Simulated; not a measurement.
Values are calculated unless marked as measured or tabulated.
Species: Zn. Configuration: [Ar] 3d10 4s2.

Level of theory: scalar-relativistic Kohn-Sham, PBE, spin-polarised, spherical densities, finite nucleus; Fermi nuclear charge, rms radius 3.9283 fm (a radial shooting solver on a logarithmic mesh with Libxc functionals).

Energy parts (eV):
| part | energy |
|---|---|
| total | -48871.921 |
| kinetic | 49649.550 |
| electron-nucleus | -117766.496 |
| Hartree | 21190.940 |
| exchange-correlation | -1945.915 |

Orbitals (lengths in bohr, moments of r in powers of bohr):
| orbital | occ. | eigenvalue (eV) | <1/r> |
|---|---|---|---|
| 1s | 2 | -9525.638 | 30.23 |
| 2s | 2 | -1158.323 | 6.586 |
| 2p | 6 | -1004.029 | 6.462 |
| 3s | 2 | -129.2309 | 2.089 |
| 3p | 6 | -83.4026 | 1.934 |
| 3d | 10 | -10.1405 | 1.510 |
| 4s | 2 | -5.9788 | 0.4919 |

The highest occupied level is 4s at -5.979 eV. The electron density at the nucleus is 2.534e+04 e/bohr^3 (large components only). Summed over all electrons, <r^2> = 33.01 bohr^2, which gives a Langevin (diamagnetic) susceptibility term of -26.1 x 10^-6 cm^3/mol.

Run time: the run behind this took 0.24 s on one thread (processor not recorded).
